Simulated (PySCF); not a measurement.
A species of formula C5H9F3P2 has this rotational fingerprint, computed with PBE0/pcSseg-1 in PySCF (dipole) on a GFN2-xTB geometry, gas phase:

| Item | Value |
| --- | --- |
| Rotational constants | A = 2187, B = 499.1, C = 483.7 MHz |
| Dipole components | \|μa\| = 3.74 D, \|μb\| = 0.61 D, \|μc\| = 0.00 D |
| Inertial defect | -198.88 u·Å² |
| κ | -0.98 |

**Question.** Which structure is it? (One computed conformer of each.)
A. `[CH3:1][CH2:2][C@@H:3]([CH3:4])/[P:5]=[P:6]/[C:7]([F:8])([F:9])[F:10]` with C1–C2–C3–C4 177°, C2–C3–P5–P6 -61°
B. `[CH2:1]=[CH:2][P:3]([CH2:4][CH2:5][PH2:6])[C:7]([F:8])([F:9])[F:10]` with C1–C2–P3–C4 -172°, C2–P3–C4–C5 -175°, P3–C4–C5–P6 -179°, C4–C5–P6–H 170° and 77°
C. `CC(C)(C)/P=P/C(F)(F)F`
D. `[F:1][C:2]([F:3])([F:4])[P:5]([CH2:6][PH2:7])[CH:8]1[CH2:9][CH2:10]1` with C2–P5–C6–P7 176°, P5–C6–P7–H -50° and 42°, C2–P5–C8–C9 153°
E. `[CH3:1][CH:2]([CH3:3])[CH2:4]/[P:5]=[P:6]\[C:7]([F:8])([F:9])[F:10]` with C1–C2–C4–P5 -172°, C2–C4–P5–P6 -173°
F. `[CH3:1][P:2]([CH3:3])[CH2:4]/[P:5]=[CH:6]\[C:7]([F:8])([F:9])[F:10]` with C1–P2–C4–P5 78°, P2–C4–P5–C6 85°

**Answer.** C. It is CC(C)(C)/P=P/C(F)(F)F, a near-prolate asymmetric top, point group Cs. The candidates at the same level (rigid rotor, commonest isotopes):

| SMILES | A (MHz) | B (MHz) | C (MHz) | μa (D) | μb (D) | μc (D) | Δ (u·Å²) | point group | rotor |
| --- | --- | --- | --- | --- | --- | --- | --- | --- | --- |
| CP(C)C/P=C\C(F)(F)F | 1622 | 605.3 | 515.8 | 2.42 | 0.89 | 0.95 | -166.62 | C1 | asymmetric top |
| C=CP(CCP)C(F)(F)F | 1504 | 538.4 | 449.4 | 0.27 | 2.20 | 0.56 | -150.01 | C1 | asymmetric top |
| FC(F)(F)P(CP)C1CC1 | 1164 | 765.8 | 526.9 | 1.27 | 1.72 | 0.37 | -134.74 | C1 | asymmetric top |
| CC(C)(C)/P=P/C(F)(F)F | 2187 | 499.1 | 483.7 | 3.74 | 0.61 | 0.00 | -198.88 | Cs | near-prolate asymmetric top |
| CC[C@@H](C)/P=P/C(F)(F)F | 1812 | 528.0 | 490.5 | 3.75 | 0.34 | 0.32 | -205.54 | C1 | near-prolate asymmetric top |
| CC(C)C/P=P\C(F)(F)F | 1617 | 543.4 | 463.4 | 2.50 | 0.54 | 0.17 | -152.10 | C1 | asymmetric top |

`CP(C)C/P=C\C(F)(F)F` has A 26 % too low; `FC(F)(F)P(CP)C1CC1` has B 53 % too high; `CC(C)C/P=P\C(F)(F)F` has A 26 % too low; `C=CP(CCP)C(F)(F)F` has A 31 % too low; `CC[C@@H](C)/P=P/C(F)(F)F` has A 17 % too low. In the right answer the mirror of this Cs structure is the ab plane, so μc vanishes by symmetry. No structure here is proved a minimum.

Time and hardware: 6 timed runs behind this (PBE0/pcSseg-1 NMR shielding; inputs of 19 atoms) took 41 s to 1.9 min of wall time each (median 68 s), on one thread of various Arm Neoverse and Intel Xeon processors (where recorded). Some hosts were shared, so the times are rough.
